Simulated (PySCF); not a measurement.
**Correlation energy of Po⁵⁶⁺ (polonium, charge +56)**

[Ar] 3d10, closed-shell 1S. Computed with PySCF 2.14 in an uncontracted even-tempered set (17 s from 15 bohr⁻², ratio 2.5; 13 p from 19 bohr⁻², ratio 2.5; 7 d from 19 bohr⁻², ratio 2.5; 4 f from 79 bohr⁻², ratio 2.7; 3 g from 120 bohr⁻², ratio 2.7), with the spin-free X2C one-electron Hamiltonian (Gaussian nucleus). Frozen: [Ne]; 18 electrons correlated; the 27 highest virtual orbitals of each spin left out.

| level | correlation energy (mhartree) |
| --- | --- |
| CCSD | -779.82 |
| (T) | -0.38 |
| CCSD(T) | -780.20 |

Diagnostics: T1 = 8.9e-05, D1 = 0.0001, largest double amplitude 0.003.

Cost of the coupled-cluster step: 59 s of wall time on 1 thread of Neoverse-V1 (shared host), for 18 correlated electrons.

At this charge the one-electron X2C treatment keeps the bare 1/r₁₂, with no two-electron picture change or Breit term. The effect here is smaller than on the frozen 1s shell; and a scalar Hamiltonian misses the large spin-orbit splitting of the p shells.
